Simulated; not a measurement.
Reactions of `C[N](C)[Zn][OH]`.

Isolated molecules relaxed with PBE0-D4/def2-TZVP; ΔE leaves out vibrations. CCSD(T)/CBS is the MP2 limit (def2-TZVPP, def2-QZVPP) plus CCSD(T) − MP2 in def2-TZVPP, frozen cores. This one scheme is used for every species. For Se outer-core shells are correlated without core-valence functions, which leaves a few kJ/mol of doubt a bond. Scalar relativity is left out up to krypton. One conformer a species, not always the lowest.

```json
{"reaction": "`C[N](C)[Zn][OH]` + `[SiH3][N]([SiH3])[Zn][Cl]` → `C[N](C)[Zn][Cl]` + `[OH][Zn][N]([SiH3])[SiH3]`", "CCSD(T)/CBS(def2) (kcal/mol)": "?"}
{"reaction": "`C[N](C)[Zn][OH]` + `CS[SiH2]N` → `C[N](C)[ZnH]` + `CS[SiH](N)O`", "CCSD(T)/CBS(def2) (kcal/mol)": "-16.9"}
{"reaction": "`C[N](C)[Zn][OH]` + `O[SiH3]` → `C[N](C)[Zn][O][SiH3]` + H₂O", "CCSD(T)/CBS(def2) (kcal/mol)": "?"}
{"reaction": "`C[N](C)[Zn][OH]` + `NB[SeH]` → `[OH][Zn][SeH]` + `CN(C)BN`", "CCSD(T)/CBS(def2) (kcal/mol)": "-35.8"}
{"reaction": "`C[N](C)[Zn][OH]` + CH₃SH → `C[S][Zn][OH]` + `CNC`", "CCSD(T)/CBS(def2) (kcal/mol)": "-19.5"}
{"reaction": "`C[N](C)[Zn][OH]` + H₂ → `C[N](C)[ZnH]` + H₂O", "CCSD(T)/CBS(def2) (kcal/mol)": "3.9"}
{"reaction": "`C[N](C)[Zn][OH]` + H₂Se → `[OH][Zn][SeH]` + `CNC`", "CCSD(T)/CBS(def2) (kcal/mol)": "-27.1"}
{"reaction": "`C[N](C)[Zn][OH]` + `O[SiH3]` → `[OH][Zn][O][SiH3]` + `CNC`", "CCSD(T)/CBS(def2) (kcal/mol)": "?"}
{"reaction": "`C[N](C)[Zn][OH]` + H–F → `C[N](C)[Zn][F]` + H₂O", "CCSD(T)/CBS(def2) (kcal/mol)": "-7.9"}
{"reaction": "`C[N](C)[Zn][OH]` + `[SiH3]N[SiH3]` → `[OH][Zn][N]([SiH3])[SiH3]` + `CNC`", "CCSD(T)/CBS(def2) (kcal/mol)": "-9.2"}
```

Task: Fill in the missing values. (Best estimate.)

Result: the program gave: `C[N](C)[Zn][OH]` + `[SiH3][N]([SiH3])[Zn][Cl]` → `C[N](C)[Zn][Cl]` + `[OH][Zn][N]([SiH3])[SiH3]`: -0.4 kcal/mol; `C[N](C)[Zn][OH]` + `O[SiH3]` → `C[N](C)[Zn][O][SiH3]` + H₂O: -6.5 kcal/mol; `C[N](C)[Zn][OH]` + `O[SiH3]` → `[OH][Zn][O][SiH3]` + `CNC`: -13.6 kcal/mol.

Largest T1 diagnostic: 0.016, for `[OH][Zn][O][SiH3]`.

Wall-clock times of runs on species here (2 to 15 atoms): PBE0-D4/def2-TZVPP single point (22 runs), 0.05 to 6.5 s each on 2 to 8 threads, plus one NVIDIA H100 GPU for one of the runs; PBE0-D4/def2-TZVP vibrational analysis (20 runs), 0.15 s to 3.8 min each on 2 to 8 threads, plus one NVIDIA H100 GPU for one of the runs. They ran on various AMD EPYC, Arm Neoverse and Intel Xeon processors (where recorded). Some hosts and some GPUs were shared, so the times are rough. The program was a development build.
